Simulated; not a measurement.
Computed with an electronic-structure code on PBE0-D4/def2-TZVP structures; ΔE is electronic, products minus reactants. CBS: MP2 limit from def2 TZ/QZ plus the TZ coupled-cluster correction, frozen cores. This one scheme is used for every species. DFT in def2-TZVPP. Elements past krypton have def2 core potentials. For Sn outer-core shells are correlated without core-valence functions, which leaves a few kJ/mol of doubt a bond. One conformer a species, not always the lowest.

Consider the ligand exchange at the Sn–C bond: `N=C[CH2][SnH3]` + `[AlH2][SH]` → `[AlH2][S][SnH3]` + `CC=N`.

| level | ΔE (kJ/mol) |
| --- | --- |
| ωB97X-V | -80.1 |
| HF/def2-TZVPP | -90.9 |
| MP2/def2-TZVPP | -75.0 |
| CCSD(T)/def2-TZVPP | -74.9 |

Question: What does CCSD(T)/CBS give? (Estimate.)

Answer: Computed: -80.4 kJ/mol. The listed levels differ from it by 0.3, -10.5, 5.4, 5.5 kJ/mol.

Largest T1 diagnostic among the species: 0.013.

From PBE to PBE0 (25 % exact exchange), in def2-TZVPP and without D4, ΔE moves by −3.9 kJ/mol. In def2-TZVPP, CCSD(T) changes the Hartree–Fock value by +16.0 kJ/mol (the triples alone add +0.8 kJ/mol) and MP2 changes it by +15.9 kJ/mol.

CCSD(T)/CBS has its own doubt, a few kJ/mol and more with outer-core shells, so smaller differences from it don't rank the levels.

Wall times of runs on species here (5 to 11 atoms): PBE0-D4/def2-TZVPP single point (4 runs), 1.1 to 4.5 s each; CCSD(T)/def2-TZVPP single point (4 runs), 5.5 s to 2.7 min each. They ran on 2 to 4 threads of Arm Neoverse V1 (where recorded). Some hosts were shared, and the program was a development build.
